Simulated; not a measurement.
One start relaxed at several levels (unnamed code in def2-TZVP with def2 ECPs; no orbitals frozen; PBE unrestricted, r2SCAN unrestricted, B3LYP (VWN5) unrestricted, PBE0 unrestricted, CCSD(T) restricted): ReH5, multiplicity 1.

```xyz
6

Re     0.0193     0.0353    -0.0861
H      0.0063    -0.0059     1.7625
H      1.7844     0.0071    -0.4122
H      0.0128     1.7518    -0.4272
H     -1.7896    -0.0358    -0.3823
H     -0.0332    -1.7525    -0.4547
```
Charge 0, spin multiplicity 1.

CCSD(T) started from a stationary point reached with PBE0/def2-TZVP with def2 ECPs. Bonds are judged by distance (1.2 times the sum of covalent radii, 1.32 for bridging hydrogen, 1.5 where pieces are held stiffly; atoms across a flat four-ring of two O, N, S or halogen bridges, and doubly bridged s-block atoms, are not joined).

| level | first stationary point | lowering from it (kcal/mol) | final structure | point group | Re–H bonds (Å) | lowest mode (cm⁻¹) | rough cost (core-s, shared machine) |
|---|---|---|---|---|---|---|---|
| PBE | minimum | 0.0 | same bonds, five-coordinate with largest angles of 119° and 119° | Cs | 1.620 to 1.656 | 162 | 100 |
| r2SCAN | minimum | 0.0 | same bonds, five-coordinate with largest angles of 120° and 118° | Cs | 1.617 to 1.649 | 230 | 200 |
| B3LYP (VWN5) | minimum | 0.0 | same bonds, five-coordinate with largest angles of 121° and 117° | Cs | 1.625 to 1.658 | 233 | 200 |
| PBE0 | minimum | 0.0 | same bonds, five-coordinate with largest angles of 119° and 119° | Cs | 1.602 to 1.646 | 247 | 200 |
| CCSD(T) | minimum | 0.0 | ? | Cs | ? | ? | 600 (from a pre-relaxed start) |

Question: Estimate the withheld CCSD(T) entries.

Answer: 
- CCSD(T), final structure: same bonds, five-coordinate with largest angles of 121° and 120°
- CCSD(T), Re–H bonds (Å): 1.613 to 1.658
- CCSD(T), lowest mode (cm⁻¹): 130

No other multiplicity that converged ends lower. Spin–orbit coupling is left out, which matters for heavy atoms.
PBE, r2SCAN, B3LYP (VWN5), PBE0: At the end point <S²> = 0.00.
CCSD(T): The log notes that the restricted HF determinant, a minimum among restricted ones, is lowered by spin polarisation, as is common in HF with low-lying triplets, stretched bonds or diradicals.
CCSD(T): Frozen orbitals beyond the core potentials: 0.
